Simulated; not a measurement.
The numbers below are computed, except where a source is named.
The carbon ion C3+, 3 electrons, occupied as [He] 2s1. Code: a radial shooting solver on a logarithmic mesh with Libxc functionals. Model: non-relativistic Kohn-Sham, r2SCAN, spin-polarised, spherical densities, point nucleus; open shells are filled with parallel spins first; meta-GGA in the generalised Kohn-Sham scheme.

Local quantities along the radius. ELF = 1/(1 + alpha^2) is the electron localisation function; alpha = (tau - tau_W)/tau_unif compares the Pauli kinetic energy density with that of the uniform gas (summed over spins); s = |grad rho|/(2 (3 pi^2)^(1/3) rho^(4/3)) is the reduced gradient.

r (bohr),ELF,alpha,s
0.01374,1.000,2.474e-06,0.4066
0.01513,1.000,3.056e-06,0.4088
0.01679,1.000,3.852e-06,0.4114
0.01848,1.000,4.779e-06,0.4141
0.0205,1.000,6.053e-06,0.4173
0.02257,1.000,7.549e-06,0.4207
0.02484,1.000,9.443e-06,0.4244
0.02757,1.000,0.00001208,0.4288
0.03035,1.000,0.00001522,0.4334
0.03367,1.000,0.00001963,0.4389
0.03706,1.000,0.00002494,0.4447
0.0408,1.000,0.00003185,0.4510
0.04527,1.000,0.00004175,0.4587
0.04983,1.000,0.00005392,0.4667
0.05529,1.000,0.00007168,0.4765
0.06086,1.000,0.00009391,0.4866
0.067,1.000,0.0001240,0.4979
0.07434,1.000,0.0001692,0.5118
0.08183,1.000,0.0002278,0.5264
0.0908,1.000,0.0003180,0.5443
0.09995,1.000,0.0004381,0.5632
0.11,1.000,0.0006114,0.5847
0.1221,1.000,0.0008914,0.6115
0.1344,1.000,0.001284,0.6401
0.1491,1.000,0.001943,0.6760
0.1641,1.000,0.002907,0.7148
0.1807,1.000,0.004444,0.7600
0.2005,1.000,0.007228,0.8178
0.2207,1.000,0.01164,0.8812
0.2429,1.000,0.01928,0.9564
0.2695,0.999,0.03448,1.054
0.2967,0.996,0.06101,1.163
0.3292,0.986,0.1174,1.304
0.3624,0.953,0.2219,1.457
0.3989,0.841,0.4355,1.632
0.4426,0.529,0.9440,1.826
0.4872,0.231,1.824,1.967
0.5406,0.088,3.221,1.984
0.595,0.053,4.209,1.779
0.655,0.062,3.882,1.371
0.7268,0.150,2.379,0.9068
0.8,0.438,1.133,0.6384
0.8877,0.812,0.4804,0.5822
0.9771,0.952,0.2238,0.6566
1.076,0.990,0.09896,0.7989
1.193,0.998,0.04041,1.002
1.314,1.000,0.01761,1.231
1.458,1.000,0.007104,1.538
1.605,1.000,0.003036,1.899
1.766,1.000,0.001275,2.369
1.96,1.000,0.0004857,3.066
2.157,1.000,0.0001937,3.972
2.394,1.000,0.00006904,5.404
2.635,1.000,0.00002568,7.392
2.9,1.000,9.205e-06,10.44
3.218,1.000,2.900e-06,15.79
3.543,1.000,9.551e-07,24.12
3.931,1.000,2.659e-07,40.12
4.327,1.000,7.171e-08,67.54

On this mesh the ELF has minima near r = 0.60 bohr, which separate the shells.

The calculation behind this took 0.06 s of wall time on one thread (processor not recorded).
